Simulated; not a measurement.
# Nudged elastic band run: CH$_{3}$AlFN

The input (input.yaml):

```yaml
crystal:
  periodic: [false, false, false]
  atoms:
    - { symbol: F, position_ang: [-0.685903, -2.552202, 1.046093] }
    - { symbol: Al, position_ang: [-0.281328, -1.083964, 0.46501] }
    - { symbol: C, position_ang: [0.296755, 0.72173, 0.311336] }
    - { symbol: "N", position_ang: [-0.143223, -0.079637, -0.909913] }
    - { symbol: H, position_ang: [1.342715, 1.015571, 0.311841] }
    - { symbol: H, position_ang: [-0.334086, 1.573627, 0.549439] }
    - { symbol: H, position_ang: [-0.13373, 0.336875, -1.819605] }
magnetization:
  spin_polarized: true
basis:
  gaussian: { orbitals: "6-31G*" }
hamiltonian:
  xc: { name: BHLYP }
neb:
  order_check: false
  images: 5
  f_tol: 0.03
  max_iterations: 60
  final_atoms:
    - { symbol: F, position_ang: [0.08438822, -1.95686016, 0.4514772] }
    - { symbol: Al, position_ang: [-0.59425067, -1.12067418, 1.79653284] }
    - { symbol: C, position_ang: [-0.26420122, 0.70767382, 0.36501193] }
    - { symbol: "N", position_ang: [0.2777038, 0.3111618, -0.73138165] }
    - { symbol: H, position_ang: [0.44816527, -0.69063956, -0.79537576] }
    - { symbol: H, position_ang: [-0.42732435, 1.78457941, 0.37961525] }
    - { symbol: H, position_ang: [0.53671894, 0.89675887, -1.5116788] }
  initial_path:
    images:
      - { positions_ang: [[-0.685903, -2.552202, 1.046093], [-0.281328, -1.083964, 0.46501], [0.296755, 0.72173, 0.311336], [-0.143223, -0.079637, -0.909913], [1.342715, 1.015571, 0.311841], [-0.334086, 1.573627, 0.549439], [-0.13373, 0.336875, -1.819605]] }
      - { positions_ang: [[-0.78709155, -2.57458433, 1.08558877], [-0.24919633, -1.12211138, 0.42817772], [0.3284024, 0.68765549, 0.34870634], [-0.1508124, 0.05649328, -0.88599793], [1.11721961, 1.12239681, -0.00897576], [-0.27987231, 1.4923546, 0.71938229], [0.08255058, 0.26979553, -1.73268042]] }
      - { positions_ang: [[-0.8882801, -2.59696667, 1.12508454], [-0.21706466, -1.16025875, 0.39134544], [0.36004979, 0.65358097, 0.38607668], [-0.15840179, 0.19262357, -0.86208287], [0.89172423, 1.22922262, -0.32979252], [-0.22565862, 1.41108219, 0.88932557], [0.29883116, 0.20271606, -1.64575585]] }
      - { positions_ang: [[-0.98946866, -2.619349, 1.1645803], [-0.18493299, -1.19840613, 0.35451316], [0.39169719, 0.61950646, 0.42344703], [-0.16599119, 0.32875385, -0.8381678], [0.66622884, 1.33604844, -0.65060927], [-0.17144493, 1.32980979, 1.05926886], [0.51511173, 0.13563659, -1.55883127]] }
      - { positions_ang: [[-0.63151637, -2.39851939, 0.92687927], [-0.32137222, -1.17249548, 0.83518639], [0.17306438, 0.64889558, 0.40396866], [-0.01809286, 0.32288984, -0.80257242], [0.59354099, 0.66048577, -0.69886477], [-0.25673807, 1.48139966, 0.83271765], [0.52231414, 0.38934402, -1.54311378]] }
      - { positions_ang: [[-0.27356407, -2.17768977, 0.68917823], [-0.45781144, -1.14658483, 1.31585961], [-0.04556842, 0.6782847, 0.3844903], [0.12980547, 0.31702582, -0.76697703], [0.52085313, -0.0150769, -0.74712027], [-0.34203121, 1.63298954, 0.60616645], [0.52951654, 0.64305144, -1.52739629]] }
      - { positions_ang: [[0.08438822, -1.95686016, 0.4514772], [-0.59425067, -1.12067418, 1.79653284], [-0.26420122, 0.70767382, 0.36501193], [0.2777038, 0.3111618, -0.73138165], [0.44816527, -0.69063956, -0.79537576], [-0.42732435, 1.78457941, 0.37961525], [0.53671894, 0.89675887, -1.5116788]] }
```

Launched with:

```bash
$ dft run input.yaml --threads 2 --pin off --max-ram 3072MiB --backend cpu --events-out ev --progress --plain --runs-dir out
```

Output, in part (warnings, iteration lines, the closing report on the highest movable image, with atoms numbered from 0):

```
NEB end point (image 0): max|allowed force component| = 1.008e-2 eV/Å (the criterion of neb.relax_end_points is 1.000e-2)
NEB end point (image 6): max|allowed force component| = 1.889e-2 eV/Å (the criterion of neb.relax_end_points is 1.000e-2)
NEB iter   1: max|band force component| = 1.225e2 eV/Å  barrier→ = 31.8759 eV  barrier← = 31.4336 eV  Δτ_max = 0.2000 Å  (559 SCF iters)
NEB iter   2: max|band force component| = 3.096e1 eV/Å  barrier→ = 9.5278 eV  barrier← = 9.0855 eV  Δτ_max = 0.2000 Å  (225 SCF iters)
NEB iter   3: max|band force component| = 1.828e1 eV/Å  barrier→ = 6.4241 eV  barrier← = 5.9818 eV  Δτ_max = 0.1994 Å  (190 SCF iters)
NEB iter   4: max|band force component| = 8.912e0 eV/Å  barrier→ = 4.3881 eV  barrier← = 3.9459 eV  Δτ_max = 0.1994 Å  (178 SCF iters)
NEB iter   5: max|band force component| = 4.373e0 eV/Å  barrier→ = 3.1728 eV  barrier← = 2.7305 eV  Δτ_max = 0.1927 Å  (185 SCF iters)
NEB iter   6: max|band force component| = 3.675e0 eV/Å  barrier→ = 2.4911 eV  barrier← = 2.0488 eV  Δτ_max = 0.1967 Å  (192 SCF iters)
NEB iter   7: max|band force component| = 2.308e0 eV/Å  barrier→ = 3.3167 eV  barrier← = 2.8745 eV  Δτ_max = 0.1981 Å  (230 SCF iters)
NEB iter   8: max|band force component| = 2.999e0 eV/Å  barrier→ = 4.2544 eV  barrier← = 3.8121 eV  Δτ_max = 0.1021 Å  (193 SCF iters)
NEB iter   9: max|band force component| = 2.833e0 eV/Å  barrier→ = 3.8263 eV  barrier← = 3.3841 eV  Δτ_max = 0.2000 Å  (216 SCF iters)
NEB iter  10: max|band force component| = 3.266e0 eV/Å  barrier→ = 2.6004 eV  barrier← = 2.1581 eV  Δτ_max = 0.1998 Å  (256 SCF iters)
NEB iter  11: max|band force component| = 5.001e0 eV/Å  barrier→ = 3.0592 eV  barrier← = 2.6169 eV  Δτ_max = 0.1011 Å  (194 SCF iters)
NEB iter  12: max|band force component| = 9.862e-1 eV/Å  barrier→ = 2.5616 eV  barrier← = 2.1194 eV  Δτ_max = 0.0731 Å  (193 SCF iters)
NEB iter  13: max|band force component| = 2.399e0 eV/Å  barrier→ = 2.2593 eV  barrier← = 1.8170 eV  CI = image 2  Δτ_max = 0.1982 Å  (184 SCF iters)
NEB iter  14: max|band force component| = 3.362e0 eV/Å  barrier→ = 2.3726 eV  barrier← = 1.9303 eV  CI = image 2  Δτ_max = 0.1972 Å  (197 SCF iters)
NEB iter  15: max|band force component| = 1.729e0 eV/Å  barrier→ = 3.5131 eV  barrier← = 3.0709 eV  CI = image 2  Δτ_max = 0.1991 Å  (191 SCF iters)
NEB iter  16: max|band force component| = 1.141e0 eV/Å  barrier→ = 3.4422 eV  barrier← = 2.9999 eV  CI = image 2  Δτ_max = 0.0994 Å  (185 SCF iters)
NEB iter  17: max|band force component| = 6.981e-1 eV/Å  barrier→ = 3.3957 eV  barrier← = 2.9534 eV  CI = image 2  Δτ_max = 0.0708 Å  (190 SCF iters)
NEB iter  18: max|band force component| = 1.548e-1 eV/Å  barrier→ = 3.3931 eV  barrier← = 2.9509 eV  CI = image 2  Δτ_max = 0.0422 Å  (185 SCF iters)
NEB iter  19: max|band force component| = 8.955e-2 eV/Å  barrier→ = 3.3910 eV  barrier← = 2.9487 eV  CI = image 2  Δτ_max = 0.0088 Å  (194 SCF iters)
NEB iter  20: max|band force component| = 6.110e-2 eV/Å  barrier→ = 3.3902 eV  barrier← = 2.9480 eV  CI = image 2  Δτ_max = 0.0124 Å  (162 SCF iters)
NEB iter  21: max|band force component| = 4.238e-2 eV/Å  barrier→ = 3.3899 eV  barrier← = 2.9476 eV  CI = image 2  Δτ_max = 0.0058 Å  (160 SCF iters)
NEB iter  22: max|band force component| = 2.276e-2 eV/Å  barrier→ = 3.3898 eV  barrier← = 2.9476 eV  CI = image 2  Δτ_max = 0.0000 Å  (443 SCF iters)
Total energy: -11883.66366451 eV, -436.7165846342 hartree
Atom 0 at    -0.049738    -2.390922     0.995039 Å, force     0.000310    -0.000071    -0.000339 eV/Å
Atom 1 at    -0.925350    -1.043742     0.608292 Å, force    -0.002420    -0.000073     0.007692 eV/Å
Atom 2 at    -0.018000     0.668688     0.471711 Å, force    -0.003251    -0.004519    -0.005014 eV/Å
Atom 3 at     0.062978     0.055850    -0.875980 Å, force    -0.000276     0.001957    -0.001729 eV/Å
Atom 4 at     1.030567     0.211966    -0.100872 Å, force     0.002541     0.000818    -0.002511 eV/Å
Atom 5 at    -0.099948     1.745010     0.525672 Å, force    -0.000829    -0.000884     0.000714 eV/Å
Atom 6 at     0.060693     0.685150    -1.669661 Å, force     0.003924     0.002773     0.001186 eV/Å
Dipole moment:    -0.007003     0.695640    -0.363711 e Å
```

It converged. Neighbouring images differ by up to 2.7 eV, so the band resolves the path poorly. A vibrational analysis at the climbing image gives one clearly imaginary mode, 2214i cm⁻¹: a first-order saddle point.

Final band (atoms are numbered from 1 in the order of the input):

```csv
image,path coordinate (Å),energy (eV),Al2–N4 (Å),C3–H5 (Å),N4–H5 (Å)
0,0.00,0.00,1.71,1.09,2.21
1,0.83,0.65,1.73,1.08,2.01
2,1.65,3.39,2.09,1.28,1.25
3,2.40,1.38,2.12,2.02,1.01
4,3.14,1.03,2.68,2.03,1.00
5,3.89,0.59,2.95,1.98,1.01
6,4.63,0.44,3.03,1.95,1.02
```

Run time: 4.4 min on 2 threads of Arm Neoverse V1, on a shared host, peak memory 0.19 GiB.
